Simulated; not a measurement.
Results of a calculation; reference values are marked as such.
Spin polarisation of the 7s1 shell in No+. Start: [Rn] 5f14 7s(up 0.5, down 0.5); electrons of 7s are moved from spin down to spin up, other shells keep equal spins. Level of theory: scalar-relativistic Kohn-Sham, PBE, spin-polarised, spherical densities, finite nucleus; Fermi nuclear charge, rms radius of each element as measured or else 0.836 A^(1/3) + 0.57 fm (a radial shooting solver on a logarithmic mesh with Libxc functionals).

moment (Bohr magnetons)  E - E(0) (eV)  e(7s up) (eV)  e(7s down) (eV)  5f down minus up (eV)  6p down minus up (eV)  6s down minus up (eV)
0                                0.000         -9.764           -9.764                  0.000                  0.000                  0.000
0.25                            -0.011         -9.853           -9.674                  0.013                  0.042                  0.011
0.5                             -0.045         -9.939           -9.582                  0.026                  0.083                  0.022
0.75                            -0.101        -10.022           -9.476                  0.039                  0.125                  0.033
1                               -0.185        -10.101           -9.255                  0.052                  0.167                  0.043

At moment 1 the spin-polarisation energy is -0.185 eV and the 7s exchange splitting 0.846 eV, that is 0.846 eV per Bohr magneton; E = -I m^2/4 would give I = 0.740 eV.

Time and hardware: 5 timed runs behind this took 0.38 to 0.4 s of wall time each (median 0.39 s), on one thread (processor not recorded).
